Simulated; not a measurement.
Ionisation ladder of beryllium, from Be I to Be IV. Each ion is in the ground configuration listed by NIST, and IE = E(next ion) - E(this ion), with E = 0 for the bare nucleus. Calculated with a radial shooting solver on a logarithmic mesh with Libxc functionals: scalar-relativistic Kohn-Sham, exchange-only LDA, spin-polarised, spherical densities, point nucleus; open shells are filled with parallel spins first.

species,configuration,E (hartree),"IE, Delta-SCF (eV)",-e(HOMO) (eV),HOMO,<r> HOMO (bohr),"IE, NIST (eV)",kind,error (eV)
Be I,[He] 2s2,-14.22610,7.641,4.628,2s,2.68,9.323,exp.,-1.682
Be II,[He] 2s1,-13.94531,17.643,13.681,2s up,2.29,18.211,exp.,-0.568
Be III,[He],-13.29694,148.89,128.67,1s,0.422,153.90,theory,-5.0
Be IV,1s1,-7.82531,212.94,188.99,1s up,0.381,217.72,theory,-4.8

Reference values: NIST Atomic Spectra Database (exp. = measured, semi-emp. = semi-empirical, theory = theoretical value adopted there). The ionisation energy per charge of the ion left behind rises most, in proportion, at Be III ([He]), from 8.821 to 49.630 eV.

Timing: 4 timed runs behind this took 0.02 to 3.8 s of wall time each, on one thread (processor not recorded).
